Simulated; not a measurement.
Numerical settings for the californium ion Cf2+, [Rn] 5f10. Calculated with a radial shooting solver on a logarithmic mesh with Libxc functionals: non-relativistic Kohn-Sham, r2SCAN, spin-unpolarised, spherical densities, point nucleus; meta-GGA in the generalised Kohn-Sham scheme; relativity is left out, which matters for an element this heavy. The defaults (mesh step 0.008 in ln r, mesh end at 40 bohr or more with all orbitals vanishing there, Anderson mixing 0.5 over 9 steps, residual threshold near 1e-9 with the energy settled to 1e-9 hartree or 1e-11 of itself, here a cap of 95 iterations) give E = -29821.954 hartree and 5f at -24.842 eV in 11 iterations. Run on one thread of a shared host, so times are rough (Arm Neoverse N1): 0.17 s of CPU time, 0.17 s wall, 11 iterations on 2587 mesh points. One setting is changed at a time: mesh step in ln r 0.02; mesh step in ln r 0.012; mesh step in ln r 0.05; mesh end (bohr) 5; mesh end (bohr) 12; residual threshold 1e-13; residual threshold 0.01; mixing 0.01; linear mixing, mixing 0.5; linear mixing, mixing 1; mixing history 2; iteration cap 2. Which runs fail to converge, and which converge to a wrong energy?

Answer. Not converged within the cap: linear mixing, mixing 1; iteration cap 2. Settings that end as converged yet miss the energy by more than 1 mhartree: mesh step in ln r 0.05 (+0.00827 hartree); mesh end (bohr) 5 (+0.00501 hartree).
